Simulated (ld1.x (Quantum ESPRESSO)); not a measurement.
Sb (Z = 51) PAW: all-electron and pseudo phase curves

antimony, PAW, made with ld1.x (Quantum ESPRESSO) 7.5 (PBE, scalar-relativistic). Core [Kr] 4d10, reference 5s2 5p2.75 (charge +0.25). Waves: 5s (bound): rcut 1.65, rcutus 2.15 bohr; 5s channel at 1.85 Ry: rcut 1.65, rcutus 2.15 bohr; 5p (bound): rcut 1.75, rcutus 1.85 bohr; 5p channel at 0.2 Ry: rcut 1.75, rcutus 1.85 bohr; 5d channel at 0.35 Ry: rcut 1.55, rcutus 2.10 bohr; 5d channel at 1.75 Ry: rcut 1.55, rcutus 2.10 bohr. Local part: all-electron potential smoothed inside 1.80 bohr (lloc = -1). Core correction: Bessel-smoothed model core inside 1.20 bohr. Augmentation charge: PSQ, inside the norm-conserving radii.

The phase is arctan(r·u′/u) with u = r·R(r), unwrapped; energies in Ry, scanned from -3 to 5 Ry. A pole is an energy at which the radial function vanishes at the test radius. The pseudo phase is shifted by a multiple of π to meet the all-electron one at the reference energy, and phase errors are pseudo minus all-electron; the curves can meet again beyond the range given. Levels narrower than the energy grid can be missing from the lists of poles. Where the grid stepped over a known ghost or core level, its pole and its step of π were put in at the level’s energy.

| channel | radius (bohr) | reference energy (Ry) | poles, all-electron | poles, pseudo | unbroken range about the reference energy with phases within 0.05 rad | phase error 1 Ry above the reference energy (rad) |
| --- | --- | --- | --- | --- | --- | --- |
| s | 2.34 | -1.08 | 0.93 | 0.93 | the whole range | -0.000 |
| p | 2.34 | -0.48 | 2.45 | -1.80, 2.47 | above -1.8 | +0.000 |
| d | 2.34 | 0.35 | -2.50 | -2.05 | above -1.8 | +0.000 |

Note: ghost states, extra bound levels that the all-electron valence spectrum of the same l lacks: d at -28.9 eV, p at -24.5 eV. A true bound ghost makes a file unfit for plane-wave use.

Phases in the d channel:

| E (Ry) | all-electron | pseudo |
| --- | --- | --- |
| -3.00 | 1.180 | 1.292 |
| -2.76 | 0.684 | 1.264 |
| -2.52 | -1.541 | 1.204 |
| -2.28 | -1.709 | 0.880 |
| -2.04 | -1.764 | -1.595 |
| -1.80 | -1.798 | -1.755 |
| -1.56 | -1.824 | -1.807 |
| -1.32 | -1.849 | -1.841 |
| -1.08 | -1.875 | -1.870 |
| -0.84 | -1.903 | -1.900 |
| -0.60 | -1.935 | -1.933 |
| -0.36 | -1.972 | -1.972 |
| -0.12 | -2.019 | -2.019 |
| 0.12 | -2.079 | -2.079 |
| 0.36 | -2.159 | -2.159 |
| 0.60 | -2.269 | -2.269 |
| 0.84 | -2.429 | -2.428 |
| 1.08 | -2.665 | -2.665 |
| 1.32 | -3.003 | -3.003 |
| 1.56 | -3.405 | -3.405 |
| 1.80 | -3.765 | -3.765 |
| 2.04 | -4.026 | -4.026 |
| 2.28 | -4.201 | -4.201 |
| 2.52 | -4.321 | -4.321 |
| 2.76 | -4.407 | -4.406 |
| 3.00 | -4.471 | -4.469 |
| 3.24 | -4.520 | -4.518 |
| 3.48 | -4.559 | -4.557 |
| 3.72 | -4.592 | -4.589 |
| 3.96 | -4.619 | -4.615 |
| 4.20 | -4.643 | -4.638 |
| 4.44 | -4.663 | -4.658 |
| 4.68 | -4.682 | -4.676 |
| 4.92 | -4.699 | -4.692 |

Time and hardware: the calculation behind this took 2.1 s (wall time) on one thread (processor not recorded).
